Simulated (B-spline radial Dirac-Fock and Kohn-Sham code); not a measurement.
How the binding energies of Fm⁶⁰⁺ add up

System: fermium as Fm⁶⁰⁺, configuration [Kr] 4d4; nuclear rms radius 5.8852 fm (A = 257).

The run's input, task.json:

```json
{"items": [{
  "Z": 100,
  "q": 60,
  "cfg": [[1, 0, 2], [2, 0, 2], [2, 1, 6], [3, 0, 2], [3, 1, 6], [3, 2, 10], [4, 0, 2], [4, 1, 6], [4, 2, 4]],
  "A": 257,
  "rrms": 5.8852,
  "do": ["binding"]
}]}
```

Run with: `python xray_run.py task.json out`

Model: multi-electron Dirac-Fock with separately optimised hole states, Breit and Lamb-shift corrections added in first order. Program: a B-spline atomic structure program. No correlation. Energies are counted from the vacuum level.

All terms are in eV, carry their sign (relaxation lowers the binding energy) and add up to the binding energy; ⟨r⟩ is the mean radius of the orbital in the initial state.

```csv
subshell,−ε (Koopmans),relaxation,Gaunt,retardation,self-energy,vacuum polarisation,binding energy,⟨r⟩ (bohr)
1s,146498.9,-73.75,-719.20,70.73,-483.91,137.65,145430.4,0.012
2s,31258.1,-29.81,-93.87,7.77,-84.24,23.48,31081.5,0.049
2p1/2,30327.8,-35.95,-154.25,13.44,-11.32,3.78,30143.5,0.040
2p3/2,24469.4,-28.48,-93.72,23.14,-7.93,-0.65,24361.8,0.051
3s,10631.3,-7.85,-21.20,1.94,-20.31,5.72,10589.6,0.128
3p1/2,10215.4,-9.05,-33.52,2.47,-3.33,1.03,10173.0,0.119
3p3/2,8784.4,-6.88,-20.33,5.19,-2.32,-0.20,8759.9,0.138
3d3/2,8156.9,-9.21,-15.13,1.49,1.11,-0.23,8134.9,0.119
3d5/2,7881.9,-8.38,-11.00,1.64,0.44,-0.21,7864.4,0.124
4s,4938.7,-1.23,-7.09,0.77,-6.63,1.88,4926.4,0.259
4p1/2,4740.8,-1.41,-10.79,0.89,-1.07,0.35,4728.8,0.254
4p3/2,4267.1,-1.06,-6.60,1.85,-0.78,-0.07,4260.4,0.282
4d,3936.9,-1.16,-3.92,0.68,0.20,-0.07,3932.6,0.277
```

For the deepest level, K (1s), the Breit terms make up -0.446 % of the binding energy, QED -0.238 % and orbital relaxation -0.051 %.

Spin-orbit splittings: 2p 5781.7 eV, 3p 1413.1 eV, 3d 270.5 eV, 4p 468.4 eV.

Going to the tabulated ground configuration of the next ion removes an electron from N4,5 (4d), computed at 3932.6 eV. NIST lists 3986 ± 10 eV as the ionisation energy of this species (theoretical), +53.38 eV from the computed value. Where a p, d or f shell is open in either ion the computed value averages over both j values and all terms, while the table refers to the lowest levels; that difference holds spin-orbit splitting (largest in heavy or highly charged ions), term energies where several electrons share open shells, and correlation, and it can reach 10 % or more.
